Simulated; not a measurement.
Frontier orbitals of `C[S][Hf]([Cl])([S]C)[S]C`.

```xyz
17

C     1.8208    1.5385   -1.3318
S     0.6536    0.1542   -1.5889
Hf   -0.3809    0.4132    0.5790
Cl   -1.1123    2.6266    0.8787
S     1.2275   -0.1532    2.2792
C     1.6072   -1.7960    1.5701
S    -2.1679   -1.1889    0.6395
C    -3.0855   -0.2939   -0.6644
H     2.8218    1.1914   -1.5844
H     1.5398    2.3689   -1.9773
H     1.8450    1.8949   -0.2973
H     2.6261   -1.7904    1.1868
H     0.9342   -2.0809    0.7566
H     1.5083   -2.5337    2.3651
H    -3.2770   -0.9827   -1.4857
H    -4.0240    0.0699   -0.2499
H    -2.5368    0.5622   -1.0752
```

The species carries charge 0 and has multiplicity 1. Correlated methods include outer-core shells of Hf, which these sets cover unevenly. Hf: def2 effective core potential. The geometry is a stationary point of PBE0-D4/def2-TZVP. It is one conformer, not always the lowest. Basis def2-TZVPP.

Orbital energies of one run (eV). Highest occupied ones, from the top: -5.83, -6.20, -6.25, -6.79, -6.94, -7.09, -8.04, -8.07, -8.85, -9.16, -9.30, -9.36, -10.62, -10.74. Empty: -2.57, -2.05, -1.67, -1.22, -0.84, -0.31.

Problem. Which functional gave them?
A. LC-ωPBE
B. revPBE
C. ωB97X-V
D. r2SCAN0

Solution. B. HOMO energies: revPBE -5.83, ωB97X-V -9.34, LC-ωPBE -9.69, r2SCAN0 -7.22 eV.

LC-ωPBE has ω = 0.4 bohr⁻¹.

Wall times of runs on this molecule (17 atoms): PBE0-D4/def2-TZVPP single point, 3.5 s; LC-wPBE/def2-TZVPP single point, 3.8 s; wB97X-V/def2-TZVPP single point, 4.8 s; PBE0-D4/def2-TZVP relaxation, 71 s. They ran on one NVIDIA H100 GPU, with 4 threads of AMD EPYC 7R13. The hosts and some GPUs were shared, and the program was a development build.
